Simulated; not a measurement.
Input for the program: U-B3LYP/cc-pV(T+d)Z on AlH6N (SMILES N.[AlH3]), a point of a bond scan (R = 2.155 Å). Files ending in .json are basis or fitting sets from the Basis Set Exchange.

Input:
```yaml
crystal:
  periodic: [false, false, false]
  atoms:
    - {symbol: Al, position_ang: [-0.64629367, -0.10850671, 0.47668646]}
    - {symbol: H, position_ang: [0.31675938, -1.06276524, 2.15224637]}
    - {symbol: H, position_ang: [-1.09282390, 1.41419768, 0.65274904]}
    - {symbol: H, position_ang: [-1.52516027, -1.02710612, -0.48912127]}
    - {symbol: N, position_ang: [1.00801484, 0.16923634, -0.74348094]}
    - {symbol: H, position_ang: [0.74688664, 0.62277528, -1.61427258]}
    - {symbol: H, position_ang: [1.44479821, -0.71874870, -0.97340799]}
    - {symbol: H, position_ang: [1.70493426, 0.75017962, -0.28634659]}
basis:
  gaussian:
    orbitals: cc-pV_T+d_Z.json
hamiltonian:
  xc: {name: B3LYP}
magnetization: {spin_polarized: true, initial_magnetization: 0}
```

Output:

```
WARN dft: RAYON_NUM_THREADS=1 ignored (pool sized by the plan → 1); use --threads N
Functional definition: B3LYP
integrals: 0.05 GiB planned
846 factors; their error is unknown
mean field: 0.64 GiB planned
mean field evaluation 1: about -8180.7208 eV, gradient 3.8e1 eV
mean field evaluation 2: about -8176.6064 eV, gradient 4.8e1 eV
mean field evaluation 4: about -8185.9343 eV, gradient 6.5e-1 eV
mean field evaluation 8: about -8185.9672 eV, gradient 1.7e-1 eV
mean field evaluation 16: about -8185.9672 eV, gradient 2.8e-5 eV
mean field -8185.96722791 eV, -300.8287469777 hartree, gradient 2.8e-5 eV, S^2 0.000000; 0 other end points of the search recorded, 0 dependent functions left out
reference -8185.96750551 eV, -300.8287571795 hartree; 13, 13 occupied and 140, 140 virtual orbitals, 846 factors
Total energy: -8185.96750551 eV, -300.8287571795 hartree
```

Self-consistency was reached.

Cost: around 2.5 core-seconds (rough).
